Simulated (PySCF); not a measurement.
CHO2, doublet, geometry from GFN2-xTB.

Here is a job for PySCF.
```python
from pyscf import gto, scf, dft

mol = gto.Mole()
mol.atom = '''
    O     0.965243   -0.682663   -0.072977
    C     0.272153    0.258955    0.168123
    O    -0.979298    0.513219   -0.000943
    H    -1.520474   -0.198179   -0.417378
'''
mol.basis = '3-21g'
mol.charge = 0
mol.spin = 1
mol.verbose = 5
mol.build()

mf = dft.UKS(mol)
mf.xc = 'camb3lyp'
mf.kernel()
```

### Question
What is the computed Mulliken (on the basis functions themselves) charges in atom order (CAMB3LYP/3-21G (PySCF))?

### Answer
O1 -0.41, C2 0.58, O3 -0.54, H4 0.37

### Question
What HOMO energy does CAMB3LYP/3-21G give?

### Answer
-7.65 eV

These values belong to the state on which the SCF converged, which isn't shown to be the lowest.
